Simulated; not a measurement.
Input:

Input:
```yaml
crystal:
  periodic: [false, false, false]
  atoms:
    - {symbol: B, position_ang: [0.00005098, 0.01358406, 0.82045483]}
    - {symbol: B, position_ang: [-0.00005098, -0.01358406, -0.82045483]}
    - {symbol: H, position_ang: [1.01557123, 0.03272412, 1.49609666]}
    - {symbol: H, position_ang: [-1.01538528, 0.01682331, 1.49648612]}
    - {symbol: H, position_ang: [1.01538528, -0.01682331, -1.49648612]}
    - {symbol: H, position_ang: [-1.01557123, -0.03272412, -1.49609666]}
basis:
  gaussian:
    orbitals: def2-TZVP
hamiltonian:
  xc: {name: SVWN5}
total_charge: -1
magnetization: {spin_polarized: true, initial_magnetization: 1}
relax: {f_tol: 0.003, max_steps: 100}
```

**Question.** Predict the final energy.

**Answer.** -51.45726 Eh (SVWN5/def2-TZVP). The basis has 86 functions.
